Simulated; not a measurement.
Consider the formal exchange of groups at the Sn–N bond: `C=[N][SnH3]` + `CCO` → `OC[CH2][SnH3]` + `C=N`.

Calculated with an electronic-structure code (gas phase, PBE0-D4/def2-TZVP geometries, no zero-point term in ΔE). CBS: MP2 limit from def2 TZ/QZ plus the TZ coupled-cluster correction, frozen cores. This one scheme is used for every species. Functionals use def2-TZVPP. B3LYP here is the variant with VWN-RPA as its local correlation; programs differ in this. def2 core potentials past Kr. For Sn outer-core shells are correlated without core-valence functions, which leaves a few kJ/mol of doubt a bond. One conformer a species, not always the lowest.

Q: Is it downhill or uphill in electronic energy at CCSD(T)/CBS, and by how much? (Estimate.)

A: Computed: Uphill: ΔE = +2.6 kcal/mol.

Q: What do these levels give: PBE0-D4, B3LYP-D4, ωB97M-V, B2PLYP, PBE, r2SCAN, HF/def2-TZVPP, CCSD/def2-TZVPP, HF/def2-QZVPP, MP2/def2-QZVPP, HF/CBS(def2), MP2/CBS(def2)? (Estimate.)

A: The calculation gave: PBE0-D4 3.1, B3LYP-D4 4.4, ωB97M-V 3.0, B2PLYP 4.4, PBE 4.0, r2SCAN 4.4, HF/def2-TZVPP 5.3, CCSD/def2-TZVPP 2.5, HF/def2-QZVPP 5.5, MP2/def2-QZVPP 2.8, HF/CBS(def2) 5.5, MP2/CBS(def2) 2.8 kcal/mol.

Largest T1 diagnostic among the species: 0.014.

In def2-TZVPP, CCSD(T) changes the Hartree–Fock value by −2.7 kcal/mol (the triples alone add +0.1 kcal/mol) and MP2 changes it by −2.6 kcal/mol.

Wall-clock times of runs on species here (5 to 12 atoms): PBE0-D4/def2-TZVPP single point (4 runs), 0.8 to 2.9 s each on 2 to 4 threads; PBE0-D4/def2-TZVP vibrational analysis (3 runs), 11 s to 1.8 min each on 2 threads. They ran on Arm Neoverse V1 or Arm Neoverse V2 (where recorded). Some hosts were shared with other jobs. The program was a development build.
